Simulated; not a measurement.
The numbers below are computed, except where a source is named.
Ionisation of the bohrium ion Bh9+, [Rn] 5f12, to [Rn] 5f11 as the strength of local exchange is varied. Code: a radial shooting solver on a logarithmic mesh with Libxc functionals. Model: scalar-relativistic Kohn-Sham, Slater X-alpha exchange (alpha = 2/3 is LDA exchange), no correlation, spin-unpolarised, spherical densities, finite nucleus; Fermi nuclear charge, rms radius 5.97 fm (estimated from 0.836 A^(1/3) + 0.57 fm).

[
 {"alpha": "0.624", "E(Bh9+) (hartree)": "-41390.0195", "exchange (hartree)": "-550.9733", "IE (eV)": "178.16", "-e of the level emptied (eV)": "165.87 (5f)", "<r> of it (bohr)": "0.7911"},
 {"alpha": "0.667", "E(Bh9+) (hartree)": "-41428.4421", "exchange (hartree)": "-589.4785", "IE (eV)": "180.35", "-e of the level emptied (eV)": "168.00 (5f)", "<r> of it (bohr)": "0.7881"},
 {"alpha": "0.807", "E(Bh9+) (hartree)": "-41553.7826", "exchange (hartree)": "-715.3237", "IE (eV)": "187.55", "-e of the level emptied (eV)": "175.05 (5f)", "<r> of it (bohr)": "0.7785"},
 {"alpha": "0.815", "E(Bh9+) (hartree)": "-41560.9562", "exchange (hartree)": "-722.5370", "IE (eV)": "187.97", "-e of the level emptied (eV)": "175.45 (5f)", "<r> of it (bohr)": "0.7780"},
 {"alpha": "0.955", "E(Bh9+) (hartree)": "-41686.6905", "exchange (hartree)": "-849.1580", "IE (eV)": "195.33", "-e of the level emptied (eV)": "182.66 (5f)", "<r> of it (bohr)": "0.7688"},
 {"alpha": "1.013", "E(Bh9+) (hartree)": "-41738.8896", "exchange (hartree)": "-901.8301", "IE (eV)": "198.42", "-e of the level emptied (eV)": "185.69 (5f)", "<r> of it (bohr)": "0.7651"}
]

NIST Atomic Spectra Database: 178 +/- 2.2 eV (theoretical). The central value is not met in this range of alpha. Spin polarisation and multiplet splitting are left out, so open shells lie too high by an amount that depends on their filling. Spin-orbit splitting is averaged out at the scalar-relativistic level.

Beside tabulated values, note that spin-unpolarised runs miss the spin-polarisation part of the exchange energy of open shells, and scalar-relativistic runs lack spin-orbit coupling.

Timing: 12 timed runs behind this took 0.16 s of wall time each, on one thread (processor not recorded).
